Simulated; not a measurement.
```yaml
crystal:
  periodic: [false, false, false]
  atoms:
    - {symbol: C, position_ang: [-0.822131, -0.610930, -2.112454]}
    - {symbol: N, position_ang: [-0.294413, -0.221731, -0.768692]}
    - {symbol: C, position_ang: [1.110440, -0.745198, -0.600583]}
    - {symbol: C, position_ang: [-1.174071, -0.805209, 0.309584]}
    - {symbol: C, position_ang: [-0.280657, 1.281850, -0.645876]}
    - {symbol: H, position_ang: [-0.800084, -1.711959, -2.206361]}
    - {symbol: H, position_ang: [-1.861542, -0.248155, -2.211993]}
    - {symbol: H, position_ang: [-0.190335, -0.156079, -2.896978]}
    - {symbol: H, position_ang: [1.724147, -0.361401, -1.435793]}
    - {symbol: H, position_ang: [1.500745, -0.382610, 0.370069]}
    - {symbol: H, position_ang: [1.076156, -1.849231, -0.625599]}
    - {symbol: H, position_ang: [-2.178165, -0.352930, 0.220984]}
    - {symbol: H, position_ang: [-1.230233, -1.897967, 0.153328]}
    - {symbol: H, position_ang: [-0.721267, -0.572795, 1.292786]}
    - {symbol: H, position_ang: [-1.308000, 1.652074, -0.815333]}
    - {symbol: H, position_ang: [0.404823, 1.684879, -1.413329]}
    - {symbol: H, position_ang: [0.067287, 1.544031, 0.371719]}
    - {symbol: F, position_ang: [0.919914, -0.659916, 2.501006]}
    - {symbol: B, position_ang: [1.009795, 0.762363, 2.643332]}
    - {symbol: F, position_ang: [-0.295959, 1.293053, 2.397030]}
    - {symbol: F, position_ang: [1.484301, 1.123048, 3.882739]}
    - {symbol: F, position_ang: [1.859269, 1.234804, 1.590404]}
basis:
  gaussian: {orbitals: "6-31++G**"}
magnetization: {spin_polarized: true, initial_magnetization: 2}
hamiltonian: {xc: {name: r2SCANh}, dispersion: d3bjatm}
charge: 1
```

```sh
$ dft run in.yaml --threads 4 --pin off --events-out ev --progress --plain --max-ram 6963MiB
```

Output, abridged:

```
Error: YAML parse error: error: line 30 column 1: unknown field `charge`, expected one of crystal, accuracy, basis, kpoints, hamiltonian, magnetization, projection, total_charge, correlation, batch, efield, external_charges, scf, relax, neb, saddle, md, ramp, phonons, dielectric, real_time, elastic, magnetic_configurations, gw, evaluate, workflow, output, checkpoint, execution
  --> <input>:30:1
   |
28 | magnetization: {spin_polarized: true, initial_magnetization: 2}
29 | hamiltonian: {xc: {name: r2SCANh}, dispersion: d3bjatm}
30 | charge: 1
   | ^ unknown field `charge`, expected one of crystal, accuracy, basis, kpoints, hamiltonian, magnetization, projection, total_charge, correlation, batch, efield, external_charges, scf, relax, neb, saddle, md, ramp, phonons, dielectric, real_time, elastic, magnetic_configurations, gw, evaluate, workflow, output, checkpoint, execution
```

In this input the input holds a key that doesn't belong there (the charge goes under total_charge). The input was rejected before any iteration.

The calculation behind this (22 atoms in its input) lasted 0.05 s of wall time on 4 threads of Arm Neoverse V2. The host was shared with other jobs. The program was a development build.
